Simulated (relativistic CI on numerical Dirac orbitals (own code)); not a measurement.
A reference radial Dirac CI calculation of Bh XXXV gave the lowest total energy -41139.59677 Ha in 36 SCF steps, from this input:

```
atom Bh  Z=107  charge=34  electrons=73
nucleus A=270  rms_radius_fm=5.9733
hamiltonian dirac-coulomb  breit=on  qed=on  c_scale=1
orbitals kli  potential=per-configuration
slater_scale 1
correlation none
mixing on
grid step=0.0125 r_max=5.8
scf mixing=0.4 start=green max_iterations=150 tolerance=2e-08 node_fill=0.05
configurations
  [Xe] 4f14 5d5
  [Kr] 4d10 4f14 5s2 5p5 5d6
  [Kr] 4d10 4f14 5s2 5p4 5d7
end
```

One setting was then changed (and the iteration limit cut to 89), and the output read:

```
SCF 1: [Xe] 4f14 5d5
 iter      energy (Ha)   residual   last orbital (Ha)
      1s not found; potential halved back
error: SCF of 1s2 2s2 2p6 3s2 3p6 3d10 4s2 4p6 4d10 4f14 5s2 5p6 5d5 stopped: an orbital could not be found
end: not converged
```

Task: Which setting was changed?
A. SCF mixing
B. speed of light
C. charge
D. configuration list

Result: B. The speed of light × 0.2. This setting is bad on purpose; its numbers may not be properties of the ion.
